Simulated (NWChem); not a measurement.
BNH4OCl2; SMILES of its parts N.OB(Cl)Cl

```xyz
9

B     -0.3115     0.0002     0.1645
Cl     0.7920     1.4882    -0.0203
Cl     0.6711    -1.5784     0.0774
O     -1.2644     0.0698     1.1806
H     -0.8576     0.0714     2.0513
N     -1.2002    -0.0069    -1.1876
H     -1.8252    -0.8163    -1.1785
H     -0.5976    -0.0579    -2.0101
H     -1.7565     0.8501    -1.2321
```
Atoms are numbered in this order, from 1.

Results from NWChem. Coordinates come from a PBE0/def2-SVP optimisation. B3LYP is NWChem's, with the RPA form of VWN correlation. Atomic charges in e: unrestrained fits to the electrostatic potential beside Mulliken populations; buried atoms are poorly determined by the fit.

Problem. Predict the results for B3LYP/def2-SVP. Quantities: ESP B1; Mulliken B1; ESP Cl2; Mulliken Cl2; ESP Cl3; Mulliken Cl3; ESP O4; Mulliken O4; ESP N6; Mulliken N6; relative RMS misfit of the potential (%).

Solution. 
| Item | Result |
|---|---|
| ESP B1 | 0.47 |
| Mulliken B1 | -0.04 |
| ESP Cl2 | -0.33 |
| Mulliken Cl2 | -0.25 |
| ESP Cl3 | -0.33 |
| Mulliken Cl3 | -0.25 |
| ESP O4 | -0.68 |
| Mulliken O4 | -0.17 |
| ESP N6 | -0.23 |
| Mulliken N6 | 0.05 |
| relative RMS misfit of the potential (%) | 14 |
